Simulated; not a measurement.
Reactions of `C[O][Hf]([F])([SeH])[O]C`.

Computed with an electronic-structure code on PBE0-D4/def2-TZVP structures; ΔE is electronic, products minus reactants. CBS: MP2 limit from def2 TZ/QZ plus the TZ coupled-cluster correction, frozen cores. This one scheme is used for every species. Functionals use def2-TZVPP. B3LYP here is the variant with VWN-RPA as its local correlation; programs differ in this. def2 core potentials past Kr. For Hf, Se, Te outer-core shells are correlated without core-valence functions, which leaves a few kJ/mol of doubt a bond. Scalar relativity is left out up to krypton. Each species was taken in one conformer, which may not be the lowest.

```tsv
reaction	PBE-D4 (eV)	B3LYP-D4 (eV)	ωB97X-V (eV)	r2SCAN-D4 (eV)	CCSD(T)/CBS(def2) (eV)
`C[O][Hf]([F])([SeH])[O]C` + `[F][AlH][NH][SiH3]` → `[SiH3][NH][AlH][SeH]` + `C[O][Hf]([F])([F])[O]C`	-0.16	-0.10	-0.14	-0.11	-0.03
`C[O][Hf]([F])([SeH])[O]C` + `F[SiH2]F` → `F[SiH2][SeH]` + `C[O][Hf]([F])([F])[O]C`	-0.02	0.09	0.05	0.08	0.18
`C[O][Hf]([F])([SeH])[O]C` + `[OH][Al-]1([F])[O]C(C(F)(F)F)=CC(C(F)(F)F)=[O+]1` → `C[O][Hf]([OH])([SeH])[O]C` + `FC(F)(F)C1=CC(C(F)(F)F)=[O+][Al-]([F])([F])[O]1`	0.13	0.10	0.09	0.11	0.04
`C[O][Hf]([F])([SeH])[O]C` + `CC(F)[TeH]` → `CC([SeH])[TeH]` + `C[O][Hf]([F])([F])[O]C`	-1.10	-1.12	-1.14	-1.07	-1.19
```

Largest T1 diagnostic: 0.015, for `C[O][Hf]([F])([F])[O]C`.

Wall-clock times of runs on species here: PBE0-D4/def2-TZVP vibrational analysis (8 runs), 4.1 s to 4.3 min each. They ran on 2 to 4 threads of various AMD EPYC and Arm Neoverse processors (where recorded), plus one NVIDIA H100 GPU for 3 of the runs. Some shared hosts and GPUs; development build.
